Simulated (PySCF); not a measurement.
What settings do to a single point of [Gd(CN)2]+

The sound run of [Gd(CN)2]+ (singlet in the valence; each metal's 4f electrons, 7 of them, lie in its core potential, out of spins and levels) uses PySCF 2.14.0, RKS BP86, Gd lcecp-1-SVP with ECP53, C def2-SVP, N def2-SVP; non-relativistic Hamiltonian with scalar-relativistic core potentials where named; density fitting; no spin-orbit coupling, grid (50, 194), threshold 1e-8 Eh and 55 cycles, at the relaxed geometry:

```xyz
5

Gd   -1.2602   -0.0713    0.0000
C     0.0855    0.0048    1.8320
N     0.7431    0.0421    2.8162
C     0.0855    0.0048   -1.8320
N     0.7431    0.0421   -2.8162
```

There Gd1 has a Mulliken charge of 1.46 e and the dipole about the centre of mass is 7.80 D. Each run below changes one thing and starts from free metal ions and neutral atoms unless it says otherwise; with 55 cycles, smearing, a level shift and second-order steps follow where DIIS fails, and their cycles count. Energy shifts count from the sound run. On f atoms grids over 110 angular points are at least (60, 302).

| change | outcome | cycles | energy shift (eV) | largest force component (eV/Å) | charge on Gd1 (e) | dipole about the centre of mass (D) |
| --- | --- | --- | --- | --- | --- | --- |
| threshold 1e-05 | converged | 7 | 0.0000 | 0.01 | 1.46 | 7.80 |
| charge changed by -3, spin kept, limit 93 cycles | refused | – | – | – | – | – |
| grid (40, 110) | converged | 10 | -0.0029 | 0.05 | 1.46 | 7.80 |
| cycle limit 5 | not converged | 5 | – | – | – | – |

Q: How does the run with this change end: start from a density of up to 30 smeared cycles (not counted)?

A: outcome converged, cycles 8, energy shift (eV) 0.0000, largest force component (eV/Å) 0.01, charge on Gd1 (e) 1.46, dipole about the centre of mass (D) 7.80.

Forces carry noise of the integration grid, about 0.01 to 0.03 eV/Å.

An lcecp potential fixes the number of 4f electrons, so in runs with it no electron can move into or out of that shell.

Cost: 6 of the runs behind this (PySCF; inputs of 5 atoms; 1 unconverged or failed) lasted 1.7 s to 2.9 min of wall time each (median 5.2 s), on 2 threads of Intel Xeon Platinum 8259CL (Skylake/Cascade Lake). The hosts were shared with other jobs, which can slow a run.
